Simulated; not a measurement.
Isolated molecules relaxed with PBE0-D4/def2-TZVP; ΔE leaves out vibrations. CBS: MP2 limit from def2 TZ/QZ plus the TZ coupled-cluster correction, frozen cores. This one scheme is used for every species. DFT in def2-TZVPP. Each species was taken in one conformer, which may not be the lowest. Close contacts that the SMILES don't draw, and that count in the energies: Cl···Al 2.53 Å in `[AlH2][SiH2][SiH2]Cl`.

Consider the formal exchange of groups at the Si–Si bond: `O[SiH](F)[SiH2]Cl` + `[AlH2][SiH3]` → `[AlH2][SiH2][SiH2]Cl` + `O[SiH2]F`.

| species | ωB97X-V energy (Eh) |
| --- | --- |
| `O[SiH](F)[SiH2]Cl` | -1216.71792 |
| `[AlH2][SiH3]` | -534.82267 |
| `[AlH2][SiH2][SiH2]Cl` | -1285.09721 |
| `O[SiH2]F` | -466.45932 |

Q: Work out ΔE.

A: ΔE = (-1285.09721) + (-466.45932) − (-1216.71792) − (-534.82267) = -0.01594 Eh = -41.9 kJ/mol. CCSD(T)/CBS gives -46.9 kJ/mol.

Largest T1 diagnostic among the species: 0.012.

The D4 term adds −5.0 kJ/mol with B3LYP and −2.4 kJ/mol with PBE0; it sums over pairs of atoms, weighted by their polarisabilities, and B3LYP, whose exchange is more repulsive, gets the larger term. From BLYP to BHLYP (50 % exact exchange), in def2-TZVPP and without D4, ΔE moves by −4.3 kJ/mol. At CCSD(T), def2-SVP lies −4.9 kJ/mol from the extrapolated value and def2-TZVPP −0.2 kJ/mol.

B3LYP here is the variant with VWN-RPA as its local correlation; programs differ in this.

Wall-clock times of runs on species here (6 to 10 atoms): CCSD(T)/def2-SVP single point (4 runs), 0.85 to 3.3 s each; wB97X-V/def2-TZVPP single point (4 runs), 4.3 to 14 s each; PBE0-D4/def2-TZVP relaxation (4 runs), 5.5 to 33 s each; PBE0-D4/def2-TZVP vibrational analysis (4 runs), 38 s to 3.6 min each. They ran on 2 to 4 threads of Arm Neoverse V2 (where recorded). Some hosts were shared, and the program was a development build.
